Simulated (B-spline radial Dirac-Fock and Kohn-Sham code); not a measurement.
## Binding energies of Th⁵⁶⁺

System: thorium as Th⁵⁶⁺, configuration 1s2 2s2 2p6 3s2 3p6 3d10 4s2 4p4; nuclear rms radius 5.7848 fm (A = 232).

The run's input, task.json:

```json
{"items": [{
  "Z": 90,
  "q": 56,
  "cfg": [[1, 0, 2], [2, 0, 2], [2, 1, 6], [3, 0, 2], [3, 1, 6], [3, 2, 10], [4, 0, 2], [4, 1, 4]],
  "A": 232,
  "rrms": 5.7848,
  "do": ["binding"]
}]}
```

Launch: `python xray_run.py task.json out`

The computed values come from a B-spline atomic structure program: Dirac-Fock energy differences between relaxed states, corrected for Breit and QED terms. Electron correlation is not included. Energies are counted from the vacuum level. Subshells whose hole state is unreliable or did not converge are left out.

All terms are in eV, carry their sign (relaxation lowers the binding energy) and add up to the binding energy; ⟨r⟩ is the mean radius of the orbital in the initial state.

```
subshell  −ε (Koopmans)  relaxation    Breit  self-energy  vacuum polarisation  binding energy  ⟨r⟩ (bohr)
       K       113628.5      -62.31  -446.44      -312.44                75.54        112882.8       0.014
      L1        23799.1      -23.77   -56.01       -50.46                11.70         23680.5       0.058
      L2        23028.0      -28.78   -91.12        -3.90                 1.25         22905.5       0.047
      M1         8264.2       -4.99   -12.32       -12.27                 2.82          8237.4       0.149
      M2         7923.3       -5.82   -19.88        -1.28                 0.33          7896.7       0.141
      M4         6570.0       -6.41    -9.21         0.76                -0.13          6555.0       0.136
      M5         6399.5       -5.86    -6.34         0.32                -0.12          6387.5       0.141
      N1         3955.0       -0.60    -4.13        -4.08                 0.94          3947.1       0.299
    N2,3         3618.1       -0.59    -4.44        -0.44                 0.01          3612.6       0.318
```

For the deepest level, K (1s), the Breit terms make up -0.395 % of the binding energy, QED -0.210 % and orbital relaxation -0.055 %.

Spin-orbit splittings: 3d 167.5 eV.

Going to the tabulated ground configuration of the next ion removes an electron from N2,3 (4p), computed at 3612.6 eV. NIST lists 3522 ± 5 eV as the ionisation energy of this species (theoretical), -90.60 eV from the computed value. Where a p, d or f shell is open in either ion the computed value averages over both j values and all terms, while the table refers to the lowest levels; that difference holds spin-orbit splitting (largest in heavy or highly charged ions), term energies where several electrons share open shells, and correlation, and it can reach 10 % or more.
